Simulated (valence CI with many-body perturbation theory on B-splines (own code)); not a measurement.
Questions on Cf77+

Computed by relativistic CI+MBPT: three valence electrons over a frozen Dirac-Fock core [Ar], radial functions for each j: 9 s, 9 p, 10 d, 8 f, 5 g, 3 h, 1 i, with the one-electron correlation potential Σ1, the two-electron term Σ2, the three-electron term Σ3, Breit, model QED; selected CI, second order for the rest (own B-spline code, finite nucleus).

No measured spectrum was set against this ion. As an estimate, large intervals hold to a few tenths of a per cent, small ones and those within an open d or f shell to about a per cent. Only levels of the ground parity were solved; by the run's estimate the other parity begins above the list, which can be wrong where configurations are misplaced.

Levels are named by their leading jj configuration (3d3/2^4 stands for four electrons in 3d with j = 3/2), which in mixed levels can hold well under half, so a name can repeat and another be missing.

Rates and lifetimes use the calculated energies. Strong lines usually hold to 10 to 20 %, long lifetimes can be off by a factor of two.

Question: What is the ground level?

Answer: (3d3/2^3) J=3/2, composition 44 % 3d3 2D + 37 % 3d3 4F + 13 % 3d3 2P, g = 0.751.

Question: What is the ionisation energy?

Answer: 10333 eV; NIST lists 10330 ± 120 eV (theoretical).

Question: How well does LS coupling describe the low levels?

Answer: Among the lowest 7 levels the leading LS term, summed over configurations, holds 53 % on average. For single configurations the figures are 53 % in LS and 100 % in jj coupling. Terms mix most in the J = 3/2 level at 2195000 cm⁻¹, where the leading one holds 38 %.

Timing: the run behind this took 32 s of wall time on one thread of Intel Xeon at 2.6 GHz (Ice Lake). The host was shared with other jobs.
